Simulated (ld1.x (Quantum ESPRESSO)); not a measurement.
# Building the ultrasoft potential for Ac (PBE, scalar-relativistic).

Ac, ultrasoft, made with ld1.x (Quantum ESPRESSO) 7.5 (PBE, scalar-relativistic). Core [Xe] 4f14 5d10, reference 6s2 6p6 6d1.5 7s1.5 7p0. Waves: 6s (bound): rcut 2.00, rcutus 2.55 bohr; 7s (bound): rcut 2.00, rcutus 2.55 bohr; 6p (bound): rcut 2.55, rcutus 3.30 bohr; 7p (bound, empty): rcut 2.55, rcutus 3.30 bohr; 6d (bound): rcut 3.00, rcutus 3.75 bohr; 6d channel at 4.25 Ry: rcut 3.00, rcutus 3.75 bohr; 5f channel at 0.1 Ry: rcut 2.60, rcutus 2.75 bohr. Local part: all-electron potential smoothed inside 2.45 bohr (lloc = -1). Core correction: Bessel-smoothed model core inside 1.85 bohr. Augmentation charge: PSQ, inside the norm-conserving radii.

All-electron outer shells of the reference configuration (PBE, scalar-relativistic, ld1.x):

| shell | level (eV) | outermost node (bohr) | outermost maximum (bohr) |
| --- | --- | --- | --- |
| 5p | -174.70 | 0.43 | 0.75 |
| 5d | -79.69 | 0.45 | 0.86 |
| 6s | -40.16 | 0.84 | 1.45 |
| 6p | -19.74 | 0.95 | 1.75 |
| 7s | -3.78 | 1.90 | 3.76 |
| 6d | -2.03 | 1.17 | 2.68 |
| 7p | -1.12 | 2.41 | 5.33 |

Question: Is a potential produced?

Answer: No. ld1.x (Quantum ESPRESSO) 7.5 stopped with "chargeps: negative rho": the spherical valence density built from the smooth waves and the augmentation charge turned negative at some radius.

The calculation behind this lasted 0.21 s of wall time on one thread (processor not recorded).
